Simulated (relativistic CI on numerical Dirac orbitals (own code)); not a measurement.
**Cn90+: sensitivity of the levels to the model**

Base calculation: Dirac-Coulomb-Breit CI, orbitals from a KLI potential per configuration, model QED, unscaled Slater integrals.

Configuration list (outside the closed core [Ne]): 3s²3p⁶3d⁴, 3s²3p⁵3d⁵, 3s²3p⁴3d⁶, 3s3p⁶3d⁵, 3p⁶3d⁶, 3s3p⁵3d⁶, 3s²3p⁶3d³4s, 3s²3p⁶3d³4p, 3s²3p⁴3d⁵4s, 3s²3p⁶3d³4d, 3s²3p⁵3d⁴4s, 3s²3p⁶3d³4f, 3s²3p⁴3d⁵4p, 3s²3p⁶3d²4s², 3s²3p⁵3d⁴4p, 3s²3p⁶3d²4s4p, 3s²3p⁶3d²4s4d, 3s²3p⁶3d³5s, 3s²3p⁵3d³4s², 3s²3p⁶3d²4p², 3s²3p⁶3d³5p, 3s3p⁶3d⁴4s, 3s²3p⁶3d²4p4d, 3s²3p⁵3d³4s4p, 3s²3p⁶3d³5d, 3s²3p⁶3d³5g, 3p⁶3d⁵4s. Levels of other configurations are missing.

The lowest level and the first level of each name with at least 55 % of one term (blank where a level has no safe partner in the second run):

```
         Level  Base (eV)  Shift (eV)
 3s²3p⁶3d⁴ ³P0       0.00        0.00
 3s²3p⁶3d⁴ ⁵D2     990.60        0.00
 3s²3p⁶3d⁴ ⁵D0     993.29        0.00
 3s²3p⁶3d⁴ ³H5    1000.82        0.00
 3s²3p⁶3d⁴ ¹I6    1002.87        0.00
 3s²3p⁶3d⁴ ³F4    1054.48        0.00
 3s²3p⁶3d⁴ ¹S0    1115.19        0.00
 3s²3p⁶3d⁴ ³H6    1507.46        0.00
 3s²3p⁶3d⁴ ³G5    1509.31        0.00
 3s²3p⁶3d⁴ ³P1    1559.24        0.00
3s²3p⁵3d⁵ ³P°0    1593.57       +0.43
```

At this charge energies of transitions that change n are usually good to better than 1 %, and those within a shell (Δn = 0) to a few per cent.

One thing was changed in a second run, which moved the levels as shown. Which?
A. QED terms removed
B. P86 correlation estimate
C. configuration mixing switched off
D. one mean potential for all configurations
E. Breit term removed
F. only the first configuration

B. P86 correlation estimate. A correlation estimate moves all levels of a configuration together before mixing; mixed levels move by a weighted share.

LS names give the leading component of a level, which can be under half, so a name can repeat, a term be missing and a line seem to break the LS rules.

Time and hardware: two timed runs behind this took 16 s of wall time each, on one thread (processor not recorded).
